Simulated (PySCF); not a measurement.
Compound: C₂H₁₀BP.
Z-matrix (Å and degrees, PBE0-D3(BJ)/def2-TZVP geometry), rows numbered from 1:
```
B 
P   1  1.8941
C   2  1.8107  1  114.33
C   2  1.8111  1  114.55  3   122.11
H   1  1.2163  2  102.48  3   -60.46
H   1  1.2111  2  105.92  3    58.58
H   1  1.2113  2  106.25  3  -179.67
H   2  1.4109  1  115.83  3  -118.91
H   3  1.0902  2  112.22  1  -179.19
H   3  1.0908  2  108.77  1   -57.62
H   3  1.0915  2  108.28  1    59.69
H   4  1.0914  2  108.22  1   -55.87
H   4  1.0907  2  108.87  1    61.45
H   4  1.0910  2  112.20  1  -176.91
```

Computed at PBE0/pcSseg-2 (PySCF, non-relativistic), with Q(11B) = 0.04059 b: B1, 11B (I = 3/2): χzz = 1.480 MHz, η = 0.090.

(1) Where would the pure quadrupole (NQR) lines of 11B at B1 fall for the rigid, isolated species?

## Answers

(1) From ν = (|χ|/2)√(1 + η²/3): ν = 0.741 MHz (four-coordinate boron).

In a crystal, neighbours and librations shift these lines. Geometry: PBE0-D3(BJ)/def2-TZVP; no solvent, vibrations or thermal averaging.

Run time: the PBE0/pcSseg-2 NMR shielding run behind this (14 atoms in its input) took 32 s of wall time on one thread of Arm Neoverse V1, with a peak memory of 1.2 GiB. The host was shared, so the time is rough.
